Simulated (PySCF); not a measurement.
## Property card for `[SiH2]Cc1cnc[nH]1` [radical]

C4H7N2Si (doublet state).
Cartesian coordinates in Å at the PBE0-D3(BJ)/def2-SVP level; atoms count from 1:
```xyz
14
C4H7N2Si angstrom
Si    -2.5141   -0.6259    0.6022
C     -1.4197   -0.4504   -0.9522
C     -0.0644    0.0278   -0.5763
C      0.5411    1.2663   -0.6645
N      1.8024    1.2320   -0.1432
C      1.9796    0.0024    0.2679
N      0.8807   -0.7665    0.0329
H     -1.9101   -1.6338    1.5372
H     -2.6200    0.6937    1.3014
H     -1.3855   -1.4075   -1.4986
H     -1.8893    0.2824   -1.6247
H      0.1156    2.1750   -1.0898
H      2.8793   -0.3951    0.7379
H      0.7695   -1.7441    0.2680
```

PBE0-D3(BJ)/def2-SVP geometry optimisation, gas phase (PySCF):

- Point group: C1
- Rotational constants A, B, C: 5.642, 1.312, 1.219 GHz
- Dipole moment: 3.46 D

**UKS B3LYP, IGLO-III on C N Si, pcH-1 on H, non-relativistic, mean-field spin-orbit, GIAO (PySCF)**

* Isotropic g value: 2.00296
* Principal g values: 2.00205, 2.00319, 2.00363
* Spin squared ⟨S²⟩: 0.752
* Largest Mulliken spin population: 0.90 on Si1
* Largest isotropic hyperfine couplings (means over sets of like nuclei): 29Si -457.5 (Si1), 1H +50.3 (H8/H9), 13C +26.3 (C3), 13C +25.2 (C2), 13C +3.4 (C4) MHz

Monoisotopic mass (most abundant isotopes): 111.0378 u.

g_iso is shifted by about +640 ppm from the free-electron value 2.002319; the principal values span 0.0016. The dipole matches unit charges of opposite sign 0.72 Å apart (1 e·Å = 4.8032 D). At 9.50 GHz, hν = g·μB·B₀ (B₀ the magnetic field) puts the centre of the isotropic spectrum, to first order, at 338.9 mT. With B = h/(8π²I), that is 505.379 GHz u Å² over I, the principal moments of inertia are 89.6, 385.3 and 414.5 u Å² (most abundant isotopes). The rotational constants make it an asymmetric top with κ = (2B − A − C)/(A − C) = -0.96, nearer the prolate limit (−1). ⟨S²⟩ is 0.002 above the pure-spin value S(S + 1) = 0.75.

One conformer (not necessarily the lowest) at the PBE0-D3(BJ)/def2-SVP geometry, without solvent or vibrations. Couplings of like nuclei are plain means over topologically equivalent atoms, as if these changed places fast (by rotation of a methyl-like group, say); in this geometry the members of some sets differ.

Of two timed runs behind this (inputs of 14 atoms), the shorter took 2.7 min of wall time and the longer 3.9 min, on one thread (processor not recorded). For example: PBE0-D3(BJ)/def2-SVP geometry optimisation, 3.9 min.
